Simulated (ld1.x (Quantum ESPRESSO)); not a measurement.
**neptunium: one change to a TM potential, before and after**

* Element: neptunium
* Generator: ld1.x (Quantum ESPRESSO) 7.5
* Type: norm-conserving Troullier–Martins (Kleinman–Bylander form)
* Functional: Wu–Cohen
* Relativity: scalar-relativistic
* Frozen core: [Rn]
* Valence charge: 7
* Reference configuration: 5f4 6d1 7s1 7p1
* Partial waves: 7s (bound): rc 2.55 bohr; 7p (bound): rc 3.95 bohr; 6d (bound): rc 2.90 bohr; 5f (bound): rc 1.70 bohr
* Local potential: all-electron potential smoothed inside 2.15 bohr (lloc = -1)
* Core correction: none

All-electron outer shells of the reference configuration (Wu–Cohen, scalar-relativistic, ld1.x):

```csv
shell,level (eV),outermost node (bohr),outermost maximum (bohr)
6s,-51.45,0.76,1.32
6p,-25.44,0.87,1.58
5f,-5.69,0.43,1.02
7s,-5.22,1.71,3.34
6d,-3.39,1.05,2.32
7p,-1.79,2.16,4.79
```

Change: all radii scaled by about 1.40 (s 3.58, p 5.54, d 4.06, f 2.38 bohr); local potential all-electron potential smoothed inside 3.02 bohr (lloc = -1).

Cutoffs: the cutoffs (Ry, on a coarse ladder) from which the occupation-weighted sum of valence levels, in a spherical-Bessel basis at the reference potential, stays within 10 and 1 mRy of its value at 400 Ry; they do not see the model core or the augmentation charge, which bear on the density cutoff. Errors are all-electron minus pseudo energies relative to the spin-unpolarised reference configuration.

Task: Predict the effect on cutoff, ghosts and configuration errors.

Result: The potential gets softer (90 Ry and 110 Ry → 70 Ry and 70 Ry); both files keep a bound ghost (p, s); of the 7 tests that both files solve, the error grows in 3 and shrinks in 3 by more than 15 % and 0.3 meV (median size 7.5 → 10.5 meV). A larger radius leaves more room for a smooth pseudo-wave, so fewer plane waves are needed.

```csv
quantity,base,changed
"cutoff, loose",90 Ry,70 Ry
"cutoff, tight",110 Ry,70 Ry
loose cutoff by channel (10 mRy a level),"s 10 Ry, p 6 Ry, d 8 Ry, f 80 Ry","s 6 Ry, p 6 Ry, d 8 Ry, f 55 Ry"
bound ghosts,"s, p","s, p"
"error for 5f4 6d1 7s2 7p0, meV [ΔE -3.35 eV]",-1.7,+0.4
"error for 5f4 6d1 7s1 7p0, meV [ΔE 3.50 eV]",-21,-22
"error for 5f4 6d1 7s0 7p0, meV [ΔE 15.69 eV]",+6.5,-4.4
"error for 5f4 6d2 7s1 7p0, meV [ΔE -1.23 eV]",+7.5,+10
"error for 5f4 6d1.5 7s1.5 7p0, meV [ΔE -2.31 eV]",+0.1,+4.0
"error for 5f4 6d2 7s0 7p0, meV [ΔE 5.12 eV]",-8.2,-21
"error for 5f5 6d0 7s2 7p0, meV [ΔE -4.30 eV]",-329,-269
```

 A true bound ghost makes a file unfit for plane-wave use even where its test errors are small: the radial tests pick states by their node count and pass the ghost by.

Of two timed runs behind this, the shorter needed 2.6 s of wall time and the longer 2.8 s, on one thread (processor not recorded).
